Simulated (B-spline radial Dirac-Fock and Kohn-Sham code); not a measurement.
Magnetic form factor of the 3d shell of No⁷⁸⁺

System: No⁷⁸⁺, configuration [Ar] 3d6.

The computed values come from a radial atomic solver: Dirac-Fock orbitals of the configuration average with a finite nucleus. ⟨j_K⟩ is the integral of the 3d radial density with the spherical Bessel function j_K(4πsr), s = sin θ/λ.

```
s (Å⁻¹)    ⟨j0⟩    ⟨j2⟩    ⟨j4⟩
      0  1.0000  0.0000  0.0000
   0.06  0.9996  0.0002  0.0000
   0.08  0.9993  0.0003  0.0000
   0.09  0.9991  0.0004  0.0000
   0.11  0.9986  0.0005  0.0000
   0.12  0.9984  0.0006  0.0000
   0.15  0.9975  0.0010  0.0000
   0.17  0.9967  0.0013  0.0000
    0.2  0.9955  0.0018  0.0000
   0.24  0.9935  0.0026  0.0000
   0.28  0.9912  0.0035  0.0000
   0.34  0.9871  0.0052  0.0000
    0.4  0.9821  0.0071  0.0000
   0.47  0.9754  0.0098  0.0000
   0.55  0.9665  0.0133  0.0001
   0.65  0.9535  0.0184  0.0001
   0.77  0.9354  0.0255  0.0003
   0.91  0.9109  0.0349  0.0005
   1.07  0.8790  0.0471  0.0010
   1.26  0.8362  0.0630  0.0018
   1.49  0.7786  0.0838  0.0034
```

Radial moments of the shell: ⟨r²⟩ = 0.01529, ⟨r⁴⟩ = 0.0003925, ⟨r⁶⟩ = 1.518e-05 in powers of bohr.
